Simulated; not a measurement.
Species: Og. Configuration: [Rn] 5f14 6d10 7s2 7p6 (a chosen configuration; the ground configuration is not known). Method: Dirac Kohn-Sham, BP86, spin-unpolarised, spherical densities, point nucleus; computed with a radial shooting solver on a logarithmic mesh with Libxc functionals.

Normalised radial functions P(r) = r R(r) (large component), r in bohr:

r           5f7/2    7p3/2
0.001521   0.0000   0.0028
0.002095   0.0000   0.0048
0.002885   0.0000   0.0081
0.003973   0.0000   0.0135
0.005471   0.0001   0.0219
0.007535   0.0003   0.0342
0.01029    0.0008   0.0501
0.01418    0.0025   0.0683
0.01952    0.0075   0.0819
0.02688    0.0216   0.0784
0.03702    0.0579   0.0423
0.05099    0.1412  -0.0290
0.06965    0.2991  -0.0987
0.09592    0.5479  -0.0951
0.1321     0.7943   0.0249
0.1819     0.7941   0.1462
0.2505     0.2866   0.0652
0.345     -0.6280  -0.1614
0.4751    -1.3433  -0.1579
0.6491    -1.3448   0.1479
0.8939    -0.8204   0.3150
1.231     -0.3105   0.0281
1.695     -0.0692  -0.4315
2.334     -0.0082  -0.6582
3.215     -0.0004  -0.5716
4.392     0.0000  -0.3426
6.048     0.0000  -0.1354
8.329     0.0000  -0.0331

5f7/2: eigenvalue -146.90 eV, 1 radial node at r = 0.279 bohr, <r> = 0.621 bohr, 90 % of the charge inside 0.923 bohr. 7p3/2: eigenvalue -5.609 eV, 5 radial nodes at r = 0.0453, 0.125, 0.275, 0.567, 1.26 bohr, <r> = 2.98 bohr, 90 % of the charge inside 4.44 bohr.

Time and hardware: the calculation behind this needed 0.26 s (wall time) on one thread (processor not recorded).
